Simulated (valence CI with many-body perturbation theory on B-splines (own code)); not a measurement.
Questions on Bh⁷⁴⁺

Level of theory: configuration interaction combined with many-body perturbation theory (CI+MBPT): five valence electrons over a frozen Dirac-Fock core [Ar] 3d10, a basis of 9 s, 9 p, 8 d, 6 f, 3 g, 1 h functions for each j, with the one-electron correlation potential Σ1, the two-electron term Σ2, the three-electron term Σ3, Breit, model QED; selected CI, second order for the rest, scaled by the run's own slope (own B-spline code, finite nucleus).

The last digits are not significant, and no measured levels were compared; by estimate large intervals hold to a few tenths of a per cent, small ones and those within an open d or f shell to about a per cent. Among the levels kept, up to 700 cm⁻¹ of a level comes from second order outside the variational space, and about a tenth of that is noise between levels of different J, which matters for small intervals.

Levels are named by their leading jj configuration (3d3/2^4 stands for four electrons in 3d with j = 3/2), which in mixed levels can hold well under half, so a name can repeat and another be missing.

Rates and lifetimes use the calculated energies. Strong lines usually hold to 10 to 20 %, long lifetimes can be off by a factor of two.

Problem. What is the ground level?

Solution. (4s^2 4p1/2^2 4p3/2) J=3/2, composition 49 % 4s2 4p3 2P° + 28 % 4s2 4p3 2D° + 23 % 4s2 4p3 4S°, g = 1.328.

Problem. What are the static dipole polarisabilities of the lowest levels?

Solution. (4s^2 4p1/2^2 4p3/2) J=3/2 0.00404 (tensor 0.00014) bohr³, of which the core gives 0.000336.

Problem. How well does LS coupling describe the low levels?

Solution. Among the lowest 20 levels the leading LS term, summed over configurations, holds 54 % on average. For single configurations the figures are 52 % in LS and 95 % in jj coupling. Terms mix most in the J = 5/2 level at 3446.0 × 10³ cm⁻¹, where the leading one holds 36 %.

Problem. Name the longest-lived excited levels whose lifetime is computed, and their main decay.

Solution. (4s^2 4p1/2 4p3/2 4d5/2) J=9/2 at 9155.1 × 10³ cm⁻¹ lives 1.28 ns, mostly by E1 to (4s^2 4p1/2^2 4f7/2) J=7/2; (4s^2 4p1/2 4p3/2^2) J=1/2 at 5918.7 × 10³ cm⁻¹ lives 461 ps, mostly by M1 to (4s^2 4p1/2^2 4p3/2) J=3/2; (4s^2 4p1/2 4p3/2^2) J=3/2 at 5756.0 × 10³ cm⁻¹ lives 308 ps, mostly by M1 to (4s^2 4p1/2^2 4p3/2) J=3/2.

Problem. Among levels below 10165 × 10³ cm⁻¹, which E1 lines absorb most strongly from the ground level?

Solution. to (4s^2 4p1/2 4p3/2 4d3/2) J=5/2 at 1.210 nm, f = 0.924; to (4s^2 4p1/2 4p3/2 4d3/2) J=3/2 at 1.205 nm, f = 0.910; to (4s 4p1/2^2 4p3/2^2) J=3/2 at 1.320 nm, f = 0.381.

Cost: the calculation behind this took 57 s (wall time) on one thread of Arm Neoverse V2. The host was shared with other jobs, which can slow a run.
